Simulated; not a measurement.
Consider the redistribution: `Cl[SiH2]CBr` + `CC1=CC(C)=[O+][B-](O)(Cl)O1` → `O[SiH2]CBr` + `CC1=CC(C)=[O+][B-](Cl)(Cl)O1`.

Isolated molecules relaxed with PBE0-D4/def2-TZVP; ΔE leaves out vibrations. CCSD(T)/CBS is the MP2 limit (def2-TZVPP, def2-QZVPP) plus CCSD(T) − MP2 in def2-TZVPP, frozen cores. Functionals use def2-TZVPP. B3LYP here is the variant with VWN-RPA as its local correlation; programs differ in this. HSE06 is defined as in plane-wave codes. For Br outer-core shells are correlated without core-valence functions, which leaves a few kJ/mol of doubt a bond. Scalar relativity is left out up to krypton. One conformer a species, not always the lowest.

`Cl[SiH2]CBr`:

```xyz
8

Cl    1.208    0.311    2.076
Si   -0.201   -0.433    0.789
C     0.135    0.190   -0.943
Br   -0.105    2.114   -1.033
H    -1.540    0.002    1.239
H    -0.092   -1.913    0.798
H    -0.559   -0.251   -1.660
H     1.155   -0.020   -1.265
```

`CC1=CC(C)=[O+][B-](O)(Cl)O1`:

```xyz
18

C     0.513   -1.880    1.844
C     0.083   -0.923    0.795
C     0.655    0.334    0.646
C     0.333    1.068   -0.488
C     1.040    2.319   -0.861
O    -0.581    0.688   -1.300
B    -1.581   -0.387   -0.909
O    -2.104   -1.035   -2.016
Cl   -2.896    0.427    0.100
O    -0.836   -1.342    0.008
H     1.382   -1.524    2.393
H     0.726   -2.849    1.390
H    -0.320   -2.027    2.538
H     1.430    0.669    1.317
H     0.329    3.148   -0.798
H     1.889    2.519   -0.211
H     1.369    2.257   -1.900
H    -1.430   -1.462   -2.548
```

`O[SiH2]CBr`:

Z-matrix (Å, degrees):
```
Si
C 1 1.877
O 1 1.649 2 111.4
H 1 1.486 2 107.7 3 -122.1
H 1 1.479 2 108.5 3 117.2
Br 2 1.948 1 106.1 3 -177.9
H 2 1.089 1 113.4 3 -60.9
H 2 1.089 1 114.0 3 64.9
H 3 0.957 1 118.3 2 -84.9
```

`CC1=CC(C)=[O+][B-](Cl)(Cl)O1`:

```xyz
17

C     2.591    0.487    0.081
C     1.113    0.445   -0.015
C     0.367   -0.686    0.283
C    -0.991   -0.674   -0.001
C    -1.851   -1.876    0.113
O    -1.587    0.386   -0.410
B    -0.916    1.716   -0.376
Cl   -1.328    2.511    1.229
Cl   -1.432    2.670   -1.827
O     0.563    1.529   -0.424
H     3.006    0.817   -0.874
H     3.009   -0.480    0.354
H     2.873    1.234    0.828
H     0.850   -1.590    0.619
H    -1.278   -2.764    0.372
H    -2.378   -2.033   -0.831
H    -2.610   -1.692    0.877
```

```tsv
level	ΔE (kcal/mol)
B3LYP-D4	4.4
ωB97M-V	4.7
PBE0	4.8
HSE06	4.8
CAM-B3LYP	4.3
HF/def2-TZVPP	4.9
MP2/def2-TZVPP	3.7
HF/CBS(def2)	4.7
```

What does CCSD(T)/CBS give? (An estimate is asked.)

The calculation gave: +4.0 kcal/mol. The listed levels differ from it by 0.4, 0.7, 0.8, 0.8, 0.3, 0.9, -0.3, 0.7 kcal/mol.

Largest T1 diagnostic among the species: 0.016.

Leaving LDA and LC-ωPBE aside and taking each functional with its dispersion term where it has one, the values, not all of them listed here, spread over 0.8 kcal/mol, from B2PLYP to B97M-V. At CCSD(T), def2-SVP lies +3.4 kcal/mol from the extrapolated value and def2-TZVPP +0.4 kcal/mol.

CCSD(T)/CBS has its own doubt, a few kJ/mol and more with outer-core shells, so smaller differences from it don't rank the levels.

Wall-clock times of runs on species here (8 to 18 atoms): LC-wPBE/def2-TZVPP single point (4 runs), 2.2 to 15 s each on 4 to 5 threads, plus one NVIDIA H100 GPU for 2 of the runs; B3LYP-D4/def2-TZVPP single point (4 runs), 3 to 13 s each on 4 to 5 threads, plus one NVIDIA H100 GPU for 2 of the runs; wB97M-V/def2-TZVPP single point (4 runs), 6.5 to 15 s each on 4 to 5 threads, plus one NVIDIA H100 GPU for 2 of the runs; B97M-V/def2-TZVPP single point (4 runs), 5.5 to 15 s each on 4 to 5 threads, plus one NVIDIA H100 GPU for 2 of the runs; PBE0-D4/def2-TZVP relaxation (4 runs), 21 to 56 s each on 4 to 5 threads, plus one NVIDIA H100 GPU for 2 of the runs; PBE0-D4/def2-TZVP vibrational analysis (2 runs), 96 s to 2 min each on 4 threads. They ran on various AMD EPYC, Arm Neoverse and Intel Xeon processors. The hosts and some GPUs were shared, so the times are rough. The program was a development build.
